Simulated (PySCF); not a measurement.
Compound: 2-vinylpyridine, C₇H₇N.
Bonds: C1–C2 (double), C2–C3, C3–C4 (aromatic), C4–C5 (aromatic), C5–C6 (aromatic), C6–C7 (aromatic), C7–N8 (aromatic), C3–N8 (aromatic). Hydrogens: H9, H10 on C1; H11 on C2; H12 on C4; H13 on C5; H14 on C6; H15 on C7.

Method: PBE0-D3(BJ)/def2-SVP geometry optimisation, gas phase (PySCF); density fitting, grid level 2; the optimiser is geomeTRIC in internal coordinates, started from a GFN2-xTB structure.

Step 0: E = -8845.7731 eV
```
atom  x, y, z in Å  |  force x, y, z in eV/Å
C1      2.7853    0.1070    0.3997    0.165  -0.024   0.015
C2      1.7725   -0.6805    0.0609   -0.205  -0.071  -0.043
C3      0.3883   -0.2246   -0.0072   -0.077  -0.010  -0.020
C4     -0.6329   -1.1083   -0.3690    0.062   0.124   0.038
C5     -1.9346   -0.6450   -0.4250   -0.014   0.118   0.033
C6     -2.1848    0.6838   -0.1187    0.013  -0.134  -0.033
C7     -1.1050    1.4842    0.2288    0.039   0.022   0.008
N8      0.1375    1.0523    0.2838    0.329   0.112   0.078
H9      2.6106    1.1407    0.6429   -0.176   0.603   0.131
H10     3.7995   -0.2507    0.4431    0.544  -0.279   0.002
H11     1.9323   -1.7222   -0.1858    0.145  -0.431  -0.092
H12    -0.4018   -2.1376   -0.6007    0.120  -0.432  -0.094
H13    -2.7422   -1.3081   -0.7024   -0.321  -0.269  -0.111
H14    -3.1849    1.0874   -0.1481   -0.435   0.197  -0.010
H15    -1.2441    2.5296    0.4757   -0.188   0.473   0.098
```

Question: Estimate the geometry and energy of step 1. (The exact step hangs on the optimiser's Hessian estimate; all steps are aligned on step 0, rigid shifts and turns removed.)

Answer: E = -8845.8153 eV, largest force 0.080 eV/Å
```
atom  x, y, z in Å  |  force x, y, z in eV/Å
C1      2.8115    0.1005    0.4009    0.046   0.062   0.022
C2      1.7820   -0.6809    0.0624    0.009  -0.069  -0.018
C3      0.3890   -0.2169   -0.0054   -0.013   0.010   0.004
C4     -0.6331   -1.1059   -0.3688    0.013  -0.071  -0.017
C5     -1.9442   -0.6463   -0.4265   -0.045  -0.057  -0.021
C6     -2.2001    0.6857   -0.1209   -0.059   0.045   0.004
C7     -1.1171    1.4952    0.2305   -0.010   0.047   0.011
N8      0.1336    1.0651    0.2879    0.023   0.014   0.005
H9      2.6357    1.1520    0.6472    0.011  -0.028  -0.006
H10     3.8339   -0.2841    0.4394   -0.034   0.003  -0.004
H11     1.9485   -1.7353   -0.1857   -0.011   0.031   0.007
H12    -0.3925   -2.1468   -0.6022   -0.006   0.039   0.009
H13    -2.7571   -1.3223   -0.7074    0.027   0.022   0.009
H14    -3.2126    1.0960   -0.1515    0.035  -0.016   0.001
H15    -1.2821    2.5519    0.4781    0.014  -0.031  -0.006
```

The energy changes by -0.0422 eV. The first-order estimate −F·Δx gives -0.0874 eV and the mean of the old and new forces, exact on a quadratic surface, -0.0425 eV. The step makes an angle of 50° with the force vector and moves no atom by more than 0.048 Å.

The cost below is that of the whole optimisation. On one thread of an Arm Neoverse V1, on a shared host, this took 33 s and 0.72 GiB of memory at its peak.
